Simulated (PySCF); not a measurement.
# Sg⁷⁴⁺ (seaborgium, charge +74) across methods

[Ar] 3d10 4s2 4p2, high-spin 3P determinant. Computed with PySCF 2.14 in an uncontracted even-tempered set (17 s from 14 bohr⁻², ratio 2.5; 14 p from 18 bohr⁻², ratio 2.5; 7 d from 32 bohr⁻², ratio 2.5; 4 f from 83 bohr⁻², ratio 2.7; 4 g from 120 bohr⁻², ratio 2.7), with the spin-free X2C one-electron Hamiltonian (Gaussian nucleus).

```csv
method,E (hartree),mean ε 4s α (eV),mean ε 4s β (eV),mean ε 4p α (eV),Σ⟨r²⟩ (bohr²),⟨S²⟩
PBE0,-35253.51,-6637.9,-6615.4,-5937.3,0.5664,2.000
r2SCAN,-35253.23,-6627.1,-6603.6,-5929.4,0.5666,2.000
LDA,-35230.84,-6621.0,-6606.2,-5925.5,0.5666,2.000
UHF,-35246.47483,-6681.9,-6638.6,-5969.9,0.5666,2.000
revPBE,-35256.76,-6622.6,-6605.9,-5925.9,0.5663,2.000
PBE,-35255.26,-6622.7,-6607.1,-5925.9,0.5663,2.000
```

Q: Estimate the same row for TPSSh.

A: E (hartree) = -35253.03; mean ε 4s α (eV) = -6629.4; mean ε 4s β (eV) = -6608.0; mean ε 4p α (eV) = -5931.3; Σ⟨r²⟩ (bohr²) = 0.5665; ⟨S²⟩ = 2.000.

Spin-orbit coupling is strong in this species (close to jj coupling), so the high-spin LS determinant is a model state, not a physical level.
